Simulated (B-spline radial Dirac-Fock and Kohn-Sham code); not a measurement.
Binding energies of Fr³⁵⁺

System: Fr³⁵⁺ in the configuration [Kr] 4d10 4f6; nuclear rms radius 5.6951 fm (A = 223).

Calculated with a radial finite-basis atomic code, using ΔSCF Dirac-Fock with Breit, self-energy and vacuum polarisation, finite nucleus, configuration average. Correlation energy is missing from these numbers. Energies are counted from the vacuum level.

All terms are in eV, carry their sign (relaxation lowers the binding energy) and add up to the binding energy; ⟨r⟩ is the mean radius of the orbital in the initial state.

| subshell | −ε (Koopmans) | relaxation | Gaunt | retardation | self-energy | vacuum polarisation | binding energy | ⟨r⟩ (bohr) |
| --- | --- | --- | --- | --- | --- | --- | --- | --- |
| 1s | 103135.9 | -77.27 | -437.37 | 41.75 | -273.23 | 63.06 | 102452.8 | 0.015 |
| 2s | 20082.4 | -37.96 | -52.31 | 4.02 | -43.07 | 9.49 | 19962.5 | 0.061 |
| 2p1/2 | 19348.3 | -43.25 | -88.41 | 8.90 | -2.70 | 0.89 | 19223.7 | 0.050 |
| 2p3/2 | 16434.9 | -38.30 | -57.91 | 13.30 | -3.84 | -0.29 | 16347.9 | 0.060 |
| 3s | 5988.2 | -14.44 | -10.63 | 0.81 | -10.18 | 2.21 | 5956.0 | 0.159 |
| 3p1/2 | 5658.3 | -15.66 | -17.79 | 1.53 | -0.91 | 0.23 | 5625.7 | 0.150 |
| 3p3/2 | 4984.2 | -13.52 | -11.41 | 2.72 | -1.03 | -0.08 | 4960.9 | 0.167 |
| 3d3/2 | 4458.7 | -16.35 | -8.15 | 0.78 | 0.64 | -0.09 | 4435.6 | 0.144 |
| 3d5/2 | 4319.5 | -15.58 | -5.83 | 0.85 | 0.28 | -0.09 | 4299.1 | 0.150 |
| 4s | 2358.7 | -2.84 | -2.99 | 0.27 | -2.91 | 0.63 | 2350.9 | 0.338 |
| 4p1/2 | 2210.3 | -2.97 | -4.84 | 0.45 | -0.25 | 0.07 | 2202.8 | 0.335 |
| 4p3/2 | 2019.5 | -2.39 | -3.03 | 0.78 | -0.29 | -0.02 | 2014.5 | 0.364 |
| 4d3/2 | 1779.3 | -2.63 | -1.96 | 0.22 | 0.16 | -0.03 | 1775.1 | 0.357 |
| 4d5/2 | 1741.8 | -2.42 | -1.34 | 0.25 | 0.07 | -0.02 | 1738.3 | 0.365 |
| 4f | 1448.0 | -2.90 | -0.25 | 0.04 | 0.12 | -0.02 | 1445.0 | 0.345 |

For the deepest level, K (1s), the Breit terms make up -0.386 % of the binding energy, QED -0.205 % and orbital relaxation -0.075 %.

Spin-orbit splittings: 2p 2875.8 eV, 3p 664.8 eV, 3d 136.5 eV, 4p 188.3 eV, 4d 36.83 eV.

Going to the tabulated ground configuration of the next ion removes an electron from N6,7 (4f), computed at 1445.0 eV. NIST lists 1460 ± 70 eV as the ionisation energy of this species (theoretical), +14.97 eV from the computed value, within the stated uncertainty.
